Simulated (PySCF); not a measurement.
H$_{5}$O$_{7}$Si$_{2}$, charge -1, singlet, at the geometry of the source list (a state made from the parent by changing its charge), with bond 11-4 at 2.0 times its length; PBE/STO-3G run with PySCF.

PySCF was given this input:
```python
from pyscf import gto, scf, dft

mol = gto.M(
    atom='''
O    -1.22290000    0.87250000    1.46160000
Si   -1.36670000   -0.31270000    0.48050000
O    -2.57040000   -0.23750000   -0.67540000
O    -1.63350000   -1.79030000    1.16750000
O     0.01350000   -0.54220000   -0.46130000
Si    1.35180000    0.32280000   -0.29640000
O     1.13710000    1.52070000    0.76760000
O     2.61180000   -0.66620000    0.07660000
O     1.85180000    0.93060000   -1.74200000
H    -2.45290000    0.48340000   -1.28590000
H    -2.07590000   -3.12150000   -0.12030000
H     0.22360000    1.40400000    1.18110000
H     2.38490000   -1.33880000    0.70980000
H     1.52630000    1.80970000   -1.90720000
''',
    basis='sto-3g',
    charge=-1,
    verbose=4,
)

mf = dft.RKS(mol)
mf.xc = 'pbe'
mf.init_guess = '1e'
mf.kernel()
```

It wrote (shortened):

```
PySCF version 2.14.0

[INPUT] verbose = 4
[INPUT] num. atoms = 14
[INPUT] num. electrons = 90
[INPUT] charge = -1
[INPUT] spin (= nelec alpha-beta = 2S) = 0
[INPUT] symmetry False subgroup None
[INPUT] Mole.unit = angstrom
[INPUT] Symbol           X                Y                Z      unit          X                Y                Z       unit  Magmom
[INPUT]  1 O     -1.222900000000   0.872500000000   1.461600000000 AA   -2.310946077731   1.648786043683   2.762023703664 Bohr   0.0
[INPUT]  2 Si    -1.366700000000  -0.312700000000   0.480500000000 AA   -2.582688694443  -0.590917359151   0.908013402854 Bohr   0.0
[INPUT]  3 O     -2.570400000000  -0.237500000000  -0.675400000000 AA   -4.857352030582  -0.448809954584  -1.276321024531 Bohr   0.0
[INPUT]  4 O     -1.633500000000  -1.790300000000   1.167500000000 AA   -3.086867624477  -3.383176680809   2.206255250430 Bohr   0.0
[INPUT]  5 O      0.013500000000  -0.542200000000  -0.461300000000 AA    0.025511302682  -1.024609504739  -0.871730661262 Bohr   0.0
[INPUT]  6 Si     1.351800000000   0.322800000000  -0.296400000000 AA    2.554531775187   0.610003593010  -0.560114823321 Bohr   0.0
[INPUT]  7 O      1.137100000000   1.520700000000   0.767600000000 AA    2.148807576243   2.873706517626   1.450553773216 Bohr   0.0
[INPUT]  8 O      2.611800000000  -0.666200000000   0.076600000000 AA    4.935586692139  -1.258935544185   0.144753021142 Bohr   0.0
[INPUT]  9 O      1.851800000000   0.930600000000  -1.742000000000 AA    3.499394837470   1.758579131520  -3.291902908992 Bohr   0.0
[INPUT] 10 H     -2.452900000000   0.483400000000  -1.285900000000 AA   -4.635309210946   0.913493608615  -2.429998823578 Bohr   0.0
[INPUT] 11 H     -2.075900000000  -3.121500000000  -0.120300000000 AA   -3.922882461985  -5.898780097830  -0.227334052785 Bohr   0.0
[INPUT] 12 H      0.223600000000   1.404000000000   1.181100000000 AA    0.422542761453   2.653175478889   2.231955525724 Bohr   0.0
[INPUT] 13 H      2.384900000000  -1.338800000000   0.709800000000 AA    4.506807834475  -2.529965335568   1.341327603216 Bohr   0.0
[INPUT] 14 H      1.526300000000   1.809700000000  -1.907200000000 AA    2.884288983924   3.419837367625  -3.604085664770 Bohr   0.0

nuclear repulsion = 730.744573137315
number of shells = 36
number of NR pGTOs = 174
number of NR cGTOs = 58
basis = sto-3g
ecp = {}

******** <class 'pyscf.dft.rks.RKS'> ********
method = RKS
initial guess = 1e
damping factor = 0
level_shift factor = 0
DIIS = <class 'pyscf.scf.diis.CDIIS'>
diis_start_cycle = 1
diis_space = 8
diis_damp = 0
SCF conv_tol = 1e-09
SCF conv_tol_grad = None
SCF max_cycles = 50
direct_scf = True
direct_scf_tol = 1e-13
XC library pyscf.dft.libxc version 7.1.2
    S. Lehtola, C. Steigemann, M. J. T. Oliveira, and M. A. L. Marques,  SoftwareX 7, 1–5 (2018)
XC functionals = pbe
    J. P. Perdew, K. Burke, and M. Ernzerhof,  Phys. Rev. Lett. 77, 3865 (1996)
    J. P. Perdew, K. Burke, and M. Ernzerhof,  Phys. Rev. Lett. 78, 1396 (1997)
    J. P. Perdew, K. Burke, and M. Ernzerhof,  Phys. Rev. Lett. 77, 3865 (1996)
    J. P. Perdew, K. Burke, and M. Ernzerhof,  Phys. Rev. Lett. 78, 1396 (1997)
radial grids:
    Treutler-Ahlrichs [JCP 102, 346 (1995); DOI:10.1063/1.469408] (M4) radial grids

becke partition: Becke, JCP 88, 2547 (1988); DOI:10.1063/1.454033
pruning grids: <function nwchem_prune>
grids dens level: 3
symmetrized grids: False
atomic radii adjust function: <function treutler_atomic_radii_adjust>
small_rho_cutoff = 0
Set gradient conv threshold to 3.16228e-05
Initial guess from hcore.
  HOMO = -21.1566609563541  LUMO = -21.0947500984518  gap/eV = 1.68468
tot grids = 185976
init E= -1061.26147096816
  HOMO = 1.84315318636569  LUMO = 1.92011225231034  gap/eV = 2.09416
cycle= 1 E= -1061.55766364449  delta_E= -0.296  |g|=    5  |ddm|= 16.3
  HOMO = 0.825664224355084  LUMO = 0.927695045216504  gap/eV = 2.77640
cycle= 2 E= -1053.04531955643  delta_E= 8.51  |g|=  4.8  |ddm|= 18.1
  HOMO = 0.339667962942486  LUMO = 0.510717507688756  gap/eV = 4.65450
cycle= 3 E= -1073.71549058683  delta_E= -20.7  |g|=  3.5  |ddm|= 17.2
  HOMO = 0.387449790521464  LUMO = 0.401278029892735  gap/eV = 0.37629
cycle= 4 E= -1070.35236665256  delta_E= 3.36  |g|= 4.46  |ddm|= 14.5
  HOMO = 0.230031994761359  LUMO = 0.26066601406547  gap/eV = 0.83359
cycle= 5 E= -1089.5916388823  delta_E= -19.2  |g|= 2.51  |ddm|= 10.2
  HOMO = 0.264297414215889  LUMO = 0.29490330953698  gap/eV = 0.83283
cycle= 6 E= -1092.81333680641  delta_E= -3.22  |g|= 1.25  |ddm|= 6.29
  HOMO = 0.199762699494816  LUMO = 0.221167645660974  gap/eV = 0.58246
cycle= 7 E= -1092.68492611211  delta_E= 0.128  |g|=  1.1  |ddm|= 3.32
  HOMO = 0.199995229920268  LUMO = 0.211850052445839  gap/eV = 0.32259
cycle= 8 E= -1093.11671811045  delta_E= -0.432  |g|= 0.739  |ddm|= 2.99
  HOMO = 0.167566458657958  LUMO = 0.208951785609298  gap/eV = 1.12615
cycle= 9 E= -1093.39622504936  delta_E= -0.28  |g|= 0.403  |ddm|= 2.13
  HOMO = 0.156442890625965  LUMO = 0.185170889506728  gap/eV = 0.78173
cycle= 10 E= -1093.45708962999  delta_E= -0.0609  |g|= 0.151  |ddm|= 0.914
  HOMO = 0.154533943248458  LUMO = 0.167928207187832  gap/eV = 0.36448
cycle= 11 E= -1093.37928202375  delta_E= 0.0778  |g|= 0.445  |ddm|= 0.962
  HOMO = 0.15752469290165  LUMO = 0.171088595025811  gap/eV = 0.36909
cycle= 12 E= -1093.38407009169  delta_E= -0.00479  |g|= 0.414  |ddm|= 0.179
  HOMO = 0.160989739616442  LUMO = 0.172050054203307  gap/eV = 0.30097
cycle= 13 E= -1093.25656250064  delta_E= 0.128  |g|= 0.726  |ddm|= 0.516
  HOMO = 0.155258039178183  LUMO = 0.169441177145424  gap/eV = 0.38594
cycle= 14 E= -1093.41511658377  delta_E= -0.159  |g|= 0.345  |ddm|=  0.6
  HOMO = 0.154663902912794  LUMO = 0.169461660810747  gap/eV = 0.40267
cycle= 15 E= -1093.42943813183  delta_E= -0.0143  |g|= 0.289  |ddm|= 0.101
  HOMO = 0.150695183903216  LUMO = 0.169248921499019  gap/eV = 0.50487
cycle= 16 E= -1093.45951144889  delta_E= -0.0301  |g|= 0.117  |ddm|= 0.33
  HOMO = 0.149989768698327  LUMO = 0.170409337786712  gap/eV = 0.55564
cycle= 17 E= -1093.46390651039  delta_E= -0.0044  |g|= 0.0641  |ddm|= 0.122
  HOMO = 0.146705891108548  LUMO = 0.171918981834985  gap/eV = 0.68608
cycle= 18 E= -1093.4648951436  delta_E= -0.000989  |g|= 0.0491  |ddm|= 0.233
  HOMO = 0.148365060133743  LUMO = 0.171769651359824  gap/eV = 0.63687
cycle= 19 E= -1093.46597358511  delta_E= -0.00108  |g|= 0.00695  |ddm|= 0.0944
  HOMO = 0.148748812999415  LUMO = 0.171259959780761  gap/eV = 0.61256
cycle= 20 E= -1093.46594397148  delta_E= 2.96e-05  |g|= 0.0107  |ddm|= 0.0385
  HOMO = 0.148403901278676  LUMO = 0.171162903654879  gap/eV = 0.61930
cycle= 21 E= -1093.46599401662  delta_E= -5e-05  |g|= 0.00426  |ddm|= 0.0149
  HOMO = 0.148401321992917  LUMO = 0.171396133179718  gap/eV = 0.62572
cycle= 22 E= -1093.46600317329  delta_E= -9.16e-06  |g|= 0.000477  |ddm|= 0.012
  HOMO = 0.148410346534302  LUMO = 0.171387355474777  gap/eV = 0.62524
cycle= 23 E= -1093.46600327329  delta_E= -1e-07  |g|= 8.19e-05  |ddm|= 0.00102
  HOMO = 0.148408998366406  LUMO = 0.171383890516762  gap/eV = 0.62518
cycle= 24 E= -1093.46600327582  delta_E= -2.53e-09  |g|= 2.25e-05  |ddm|= 0.000223
  HOMO = 0.14840937899442  LUMO = 0.171386256059159  gap/eV = 0.62523
cycle= 25 E= -1093.46600327595  delta_E= -1.32e-10  |g|= 1.57e-05  |ddm|= 0.000103
  HOMO = 0.148413197456075  LUMO = 0.171382286950358  gap/eV = 0.62502
Extra cycle  E= -1093.46600326455  delta_E= 1.14e-08  |g|= 0.000159  |ddm|= 0.000385
SCF not converged.
SCF energy = -1093.46600326455
```

The run did not converge; its last values are not results.
